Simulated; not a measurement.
All-electron atom: W V in [Xe] 4f14 6s2 (not the ground configuration).

Method: Dirac Kohn-Sham, PBE, spin-unpolarised, spherical densities, point nucleus; computed with a radial shooting solver on a logarithmic mesh with Libxc functionals.

Energy parts (eV):
| part | energy |
|---|---|
| total | -439796.10 |
| kinetic | 495659.42 |
| electron-nucleus | -1095143.03 |
| Hartree | 168487.28 |
| exchange-correlation | -8799.76 |

Orbitals (lengths in bohr, moments of r in powers of bohr; r(90%) holds 90 % of the orbital's charge):
orbital	occ.	eigenvalue (eV)	<r>	r(90%)	small-component weight
1s1/2	2	-69451.72	0.01834	0.0334	7.79e-02
2s1/2	2	-12021.97	0.07693	0.120	1.77e-02
2p1/2	2	-11497.27	0.06365	0.106	1.77e-02
2p3/2	4	-10144.39	0.07161	0.116	1.60e-02
3s1/2	2	-2808.229	0.2005	0.295	5.81e-03
3p1/2	2	-2574.869	0.1905	0.287	5.75e-03
3p3/2	4	-2282.292	0.2053	0.307	5.26e-03
3d3/2	4	-1890.031	0.1796	0.280	5.14e-03
3d5/2	6	-1826.408	0.1842	0.286	5.01e-03
4s1/2	2	-620.2205	0.4494	0.646	1.91e-03
4p1/2	2	-523.4792	0.4546	0.662	1.82e-03
4p3/2	4	-455.6993	0.4879	0.709	1.63e-03
4d3/2	4	-296.9807	0.5048	0.757	1.44e-03
4d5/2	6	-284.4945	0.5162	0.774	1.39e-03
4f5/2	6	-85.8112	0.5975	0.987	9.88e-04
4f7/2	8	-83.5586	0.6064	1.00	9.66e-04
5s1/2	2	-129.3596	1.052	1.50	4.41e-04
5p1/2	2	-100.0034	1.144	1.65	3.72e-04
5p3/2	4	-89.4276	1.232	1.78	3.25e-04
5d3/2	0	-49.5139	1.580	2.35	1.97e-04
5d5/2	0	-48.3050	1.615	2.40	1.89e-04
6s1/2	2	-41.4581	2.381	3.36	1.05e-04
6p1/2	0	-33.6478	2.675	3.78	8.58e-05
6p3/2	0	-31.5938	2.827	3.99	7.91e-05

The highest occupied level is 6s1/2 at -41.458 eV. The configuration is held as typed, so some empty levels lie below it. The density falls to 0.001 e/bohr^3 at r = 3.78 bohr. Summed over all electrons, <r^2> = 37.05 bohr^2, which gives a Langevin (diamagnetic) susceptibility term of -29.3 x 10^-6 cm^3/mol.

Time and hardware: the run behind this took 0.24 s on one thread (processor not recorded).
